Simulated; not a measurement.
NiH2(SeMe2)2 (C₄H₁₄NiSe₂). Total charge 0; triplet. Geometry PBE-D4/def2-SVP; atoms count from 1.

```xyz
21

Ni    0.787    0.181    0.807
H     1.822    0.919    1.705
H     1.382   -0.282   -0.575
Se   -0.897   -1.374    0.254
C    -2.013   -1.946    1.790
C     0.193   -3.007    0.188
H    -1.368   -2.164    2.662
H    -2.613   -2.835    1.514
H    -2.687   -1.102    2.031
H     0.688   -3.167    1.165
H    -0.443   -3.874   -0.076
H     0.957   -2.826   -0.589
Se    0.010    2.242    0.013
C    -0.796    1.887   -1.747
C     1.723    2.901   -0.669
H    -0.178    1.121   -2.254
H    -0.855    2.820   -2.340
H    -1.812    1.488   -1.570
H     2.178    2.099   -1.279
H     1.569    3.831   -1.248
H     2.354    3.087    0.219
```

At PBE0-D4/def2-TZVP a singlet of charge 0 lies 0.96 eV below the triplet, each at its own geometry.

Question: Estimate the Mulliken populations from the PBE0/def2-TZVP orbitals of the program.

Answer: 
```tsv
atom	charge (e)	spin (α − β)	d electrons
Ni1	-0.09	1.46	8.59
H2	-0.16	0.08	–
H3	-0.25	0.26	–
Se4	0.12	0.04	–
C5	-0.43	0.03	–
C6	-0.39	-0.01	–
H7	0.15	0.00	–
H8	0.15	0.01	–
H9	0.15	0.00	–
H10	0.15	0.00	–
H11	0.15	0.00	–
H12	0.17	0.01	–
Se13	0.18	0.12	–
C14	-0.42	0.00	–
C15	-0.38	-0.01	–
H16	0.15	0.01	–
H17	0.15	0.00	–
H18	0.15	0.00	–
H19	0.16	0.01	–
H20	0.14	0.00	–
H21	0.16	0.00	–
```
Mulliken values depend strongly on the basis.

Question: Where does the spin sit?

Answer: Summed by element: Ni 1.46, H 0.38, Se 0.16, C 0.00, of 2 unpaired in all. Largest on single atoms: Ni1 1.46, H3 0.26, Se13 0.12.

Question: And the Mayer bond orders between heavy atoms (over 0.3)?

Answer: Ni1–Se4 0.57 (2.36 Å); Ni1–Se13 0.62 (2.34 Å); Se4–C5 0.96 (1.98 Å); Se4–C6 0.99 (1.96 Å); Se13–C14 0.99 (1.97 Å); Se13–C15 0.99 (1.96 Å).
